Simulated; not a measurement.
Relaxation of GeH2Me(NMeEt) (C4H13GeN) with RKS B3LYP-D4/def2-SVP.

```sh
$ dft run in.yaml --threads 4 --pin off --events-out ev --progress --plain --max-ram 8704MiB
```

```yaml
crystal:
  periodic: [false, false, false]
  atoms:
    - {symbol: Ge, position_ang: [0.708710, 1.252910, 0.269310]}
    - {symbol: H, position_ang: [1.330120, 1.000390, 1.639140]}
    - {symbol: H, position_ang: [1.848610, 1.412640, -0.700580]}
    - {symbol: C, position_ang: [-0.459670, 2.833060, 0.355170]}
    - {symbol: H, position_ang: [-1.170010, 2.761230, 1.174650]}
    - {symbol: H, position_ang: [-1.015020, 2.941720, -0.572810]}
    - {symbol: H, position_ang: [0.131610, 3.732190, 0.506280]}
    - {symbol: N, position_ang: [-0.252430, -0.140100, -0.428270]}
    - {symbol: C, position_ang: [-1.533820, -0.478110, 0.152690]}
    - {symbol: C, position_ang: [0.451930, -1.273750, -0.985400]}
    - {symbol: C, position_ang: [1.033740, -2.240730, 0.045660]}
    - {symbol: H, position_ang: [-2.141260, -1.010960, -0.584220]}
    - {symbol: H, position_ang: [-1.456120, -1.106400, 1.047980]}
    - {symbol: H, position_ang: [-2.052240, 0.439860, 0.426490]}
    - {symbol: H, position_ang: [-0.235470, -1.815890, -1.645940]}
    - {symbol: H, position_ang: [1.269080, -0.878010, -1.596910]}
    - {symbol: H, position_ang: [1.583880, -3.033800, -0.454510]}
    - {symbol: H, position_ang: [1.712630, -1.704550, 0.707610]}
    - {symbol: H, position_ang: [0.245730, -2.691680, 0.643650]}
basis:
  gaussian: {orbitals: def2-SVP}
hamiltonian: {xc: {name: B3LYP}, dispersion: d4}
scf: {lower_state_search: "off"}
output: {orbitals: {seedname: orbitals}}
relax: {f_tol: 0.02, max_steps: 100}
```

It took 18 s on 4 threads of Arm Neoverse V2 on a shared host.

Positions (Å) and forces (eV/Å) at steps 1, 2, 3, 4, 5 of 5:

```xyz
19
step=1 energy=-62359.0955 eV
Ge    0.709    1.253    0.269   -0.400    0.466   -0.011
H     1.330    1.000    1.639    0.117   -0.123    0.550
H     1.849    1.413   -0.701    0.546    0.186   -0.488
C    -0.460    2.833    0.355    0.256   -0.375   -0.027
H    -1.170    2.761    1.175   -0.287   -0.082    0.373
H    -1.015    2.942   -0.573   -0.209   -0.006   -0.422
H     0.132    3.732    0.506    0.314    0.378    0.083
N    -0.252   -0.140   -0.428   -0.433   -0.234   -0.066
C    -1.534   -0.478    0.153    0.452    0.295   -0.123
C     0.452   -1.274   -0.985    0.240    0.176    0.304
C     1.034   -2.241    0.046   -0.170    0.298   -0.381
H    -2.141   -1.011   -0.584   -0.319   -0.190   -0.206
H    -1.456   -1.106    1.048   -0.118   -0.266    0.376
H    -2.052    0.440    0.426   -0.368    0.244    0.149
H    -0.235   -1.816   -1.646   -0.139   -0.145   -0.305
H     1.269   -0.878   -1.597    0.212   -0.037   -0.320
H     1.584   -3.034   -0.455    0.280   -0.426   -0.139
H     1.713   -1.705    0.708    0.305    0.092    0.323
H     0.246   -2.692    0.644   -0.277   -0.248    0.330
19
step=2 energy=-62359.1815 eV
Ge    0.716    1.279    0.251   -0.092    0.164    0.123
H     1.298    1.019    1.668    0.071   -0.017    0.054
H     1.874    1.486   -0.741    0.077    0.002   -0.050
C    -0.461    2.846    0.347    0.057   -0.105   -0.035
H    -1.185    2.746    1.166   -0.062   -0.015    0.070
H    -1.006    2.958   -0.598   -0.060    0.030   -0.092
H     0.134    3.751    0.525    0.061    0.089    0.020
N    -0.254   -0.144   -0.410   -0.125   -0.139   -0.024
C    -1.547   -0.465    0.168    0.273    0.081   -0.088
C     0.466   -1.275   -0.974    0.000   -0.010    0.090
C     1.048   -2.274    0.035   -0.067    0.186   -0.088
H    -2.164   -1.004   -0.570   -0.101   -0.062   -0.072
H    -1.498   -1.096    1.075   -0.021   -0.070    0.118
H    -2.085    0.454    0.435   -0.077    0.080    0.031
H    -0.220   -1.810   -1.655   -0.043   -0.062   -0.106
H     1.284   -0.887   -1.602    0.052    0.021   -0.072
H     1.587   -3.080   -0.480    0.064   -0.110   -0.061
H     1.753   -1.771    0.712    0.080    0.006    0.086
H     0.261   -2.734    0.647   -0.087   -0.069    0.098
19
step=3 energy=-62359.1873 eV
Ge    0.712    1.287    0.261    0.048    0.027    0.001
H     1.315    1.025    1.675   -0.025    0.016   -0.015
H     1.878    1.494   -0.732   -0.007   -0.002    0.000
C    -0.468    2.853    0.340   -0.003   -0.014    0.015
H    -1.208    2.744    1.148    0.002    0.016   -0.016
H    -0.998    2.979   -0.616    0.016   -0.010    0.019
H     0.126    3.758    0.539   -0.012   -0.013    0.001
N    -0.250   -0.146   -0.408   -0.072   -0.050    0.001
C    -1.540   -0.467    0.174    0.082    0.015   -0.032
C     0.468   -1.276   -0.978    0.004   -0.005    0.045
C     1.045   -2.280    0.031   -0.004    0.021   -0.027
H    -2.164   -1.012   -0.560   -0.006   -0.001    0.009
H    -1.493   -1.094    1.090   -0.008   -0.001    0.002
H    -2.085    0.453    0.439   -0.003   -0.004   -0.001
H    -0.216   -1.809   -1.668    0.003    0.001    0.002
H     1.289   -0.887   -1.607   -0.003    0.008    0.009
H     1.572   -3.097   -0.489   -0.007   -0.002    0.008
H     1.764   -1.792    0.710   -0.011   -0.008   -0.015
H     0.255   -2.734    0.651    0.005    0.005   -0.006
19
step=4 energy=-62359.1879 eV
Ge    0.713    1.290    0.259    0.011    0.003    0.011
H     1.311    1.032    1.675   -0.003    0.002   -0.008
H     1.879    1.496   -0.735   -0.012   -0.001    0.007
C    -0.469    2.852    0.341   -0.002    0.002   -0.010
H    -1.218    2.742    1.139    0.010   -0.002   -0.010
H    -0.989    2.980   -0.621    0.003    0.004    0.010
H     0.122    3.757    0.548   -0.007   -0.007   -0.001
N    -0.250   -0.145   -0.408   -0.027   -0.022    0.007
C    -1.537   -0.467    0.177    0.032    0.010   -0.010
C     0.469   -1.275   -0.978    0.003   -0.005    0.009
C     1.042   -2.282    0.029   -0.003    0.004   -0.008
H    -2.162   -1.016   -0.553    0.004    0.002    0.008
H    -1.488   -1.092    1.095   -0.003    0.004   -0.004
H    -2.083    0.453    0.440    0.002   -0.007   -0.002
H    -0.214   -1.806   -1.671    0.004    0.004    0.003
H     1.291   -0.885   -1.604   -0.004    0.001    0.008
H     1.564   -3.103   -0.492   -0.009    0.007    0.005
H     1.766   -1.799    0.706   -0.006   -0.004   -0.008
H     0.251   -2.732    0.650    0.007    0.005   -0.007
19
step=5 energy=-62359.1881 eV
Ge    0.714    1.292    0.260   -0.007   -0.006   -0.002
H     1.309    1.036    1.677    0.002    0.000   -0.001
H     1.878    1.498   -0.735   -0.002   -0.002    0.005
C    -0.470    2.853    0.337   -0.002    0.007   -0.005
H    -1.226    2.737    1.128    0.003   -0.002   -0.003
H    -0.982    2.985   -0.628    0.001    0.001    0.002
H     0.118    3.757    0.555   -0.002   -0.002    0.000
N    -0.249   -0.145   -0.405    0.009    0.003    0.006
C    -1.533   -0.468    0.182   -0.004    0.000    0.004
C     0.470   -1.273   -0.977    0.000   -0.002   -0.010
C     1.039   -2.285    0.026    0.000   -0.004    0.003
H    -2.158   -1.021   -0.545    0.004    0.001    0.003
H    -1.482   -1.089    1.102    0.000    0.003   -0.002
H    -2.082    0.451    0.442    0.001   -0.003   -0.001
H    -0.211   -1.801   -1.674    0.002    0.002    0.000
H     1.294   -0.882   -1.600   -0.002   -0.001    0.003
H     1.555   -3.108   -0.496   -0.004    0.005    0.000
H     1.766   -1.806    0.703   -0.001   -0.001    0.000
H     0.247   -2.731    0.648    0.002    0.002   -0.002
```
